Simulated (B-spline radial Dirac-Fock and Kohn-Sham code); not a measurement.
## Magnetic form factor of the 5d shell of Cm²⁴⁺

System: curium as Cm²⁴⁺, [Xe] 4f14 5d4.

The computed values come from an atomic code on a B-spline grid: relativistic Hartree-Fock (Dirac-Fock) wave functions, averaged over the configuration. ⟨j_K⟩ is the integral of the 5d radial density with the spherical Bessel function j_K(4πsr), s = sin θ/λ.

```
s (Å⁻¹)     ⟨j0⟩     ⟨j2⟩    ⟨j4⟩
      0   1.0000   0.0000  0.0000
   0.04   0.9933   0.0027  0.0000
   0.05   0.9895   0.0042  0.0000
   0.06   0.9849   0.0060  0.0000
   0.07   0.9795   0.0082  0.0000
   0.09   0.9663   0.0134  0.0001
   0.11   0.9501   0.0198  0.0001
   0.13   0.9309   0.0273  0.0003
   0.16   0.8968   0.0405  0.0006
   0.19   0.8572   0.0556  0.0011
   0.24   0.7804   0.0840  0.0028
   0.29   0.6936   0.1147  0.0056
   0.35   0.5818   0.1517  0.0110
   0.43   0.4308   0.1955  0.0222
   0.52   0.2742   0.2301  0.0400
   0.63   0.1220   0.2444  0.0671
   0.76   0.0112   0.2220  0.1001
   0.93  -0.0337   0.1515  0.1299
   1.13  -0.0057   0.0614  0.1312
   1.37   0.0418  -0.0011  0.0929
```

Radial moments of the shell: ⟨r²⟩ = 0.5718, ⟨r⁴⟩ = 0.4558, ⟨r⁶⟩ = 0.4657 in powers of bohr.
